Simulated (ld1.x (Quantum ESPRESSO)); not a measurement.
PBEsol RRKJ dataset for Mo (Z = 42), fully relativistic all-electron reference.

- Element: molybdenum (Mo)
- Generator: ld1.x (Quantum ESPRESSO) 7.5
- Type: norm-conserving RRKJ (Kleinman–Bylander form)
- Functional: PBEsol
- Relativity: fully relativistic
- Frozen core: [Ar] 3d10
- Valence charge: 14
- Reference configuration: 4s2 4p6 4d5 5s1 5p0
- Partial waves: 4p (bound): rc 2.05 bohr; 4d (bound): rc 1.45 bohr; 4s (bound): rc 1.15 bohr
- Local potential: the s channel
- Core correction: none

Open shells are filled in proportion to 2j + 1 (rel_dist='average').

Occupied shells without a wave of their own: 5s. They enter only through the test configuration that unscreens the potential.

All-electron outer shells of the reference configuration (PBEsol, scalar-relativistic, ld1.x):

```
shell  level (eV)  outermost node (bohr)  outermost maximum (bohr)
   3p     -378.97                   0.17                      0.38
   3d     -220.99                      –                      0.32
   4s      -64.30                   0.51                      0.99
   4p      -38.46                   0.52                      1.06
   5s       -4.12                   1.34                      2.93
   4d       -3.77                   0.53                      1.38
   5p       -1.01                   1.54                      4.05
```

What the tests gave:

```json
{
  "Cutoffs needed": "100 Ry and 180 Ry (the cutoffs (Ry, on a coarse ladder) from which the occupation-weighted sum of valence levels, in a spherical-Bessel basis at the reference potential, stays within 10 and 1 mRy of its value at 400 Ry)",
  "Ghost test": "ghost state, extra bound levels that the all-electron valence spectrum of the same l lacks: p3/2 at -2.43 eV; a true bound ghost makes a file unfit for plane-wave use (spherical-Bessel basis up to 400 Ry, 20 bohr box)",
  "Configuration tests": "1 of 7 tests not solved or not reliable; not counted: 4s2 4p6 4d4 5s1 5p1 (an occupied level unbound or not found, printed error -2.2 eV)"
}
```

Generation and tests took about 5.2 s on one core of a shared server CPU.
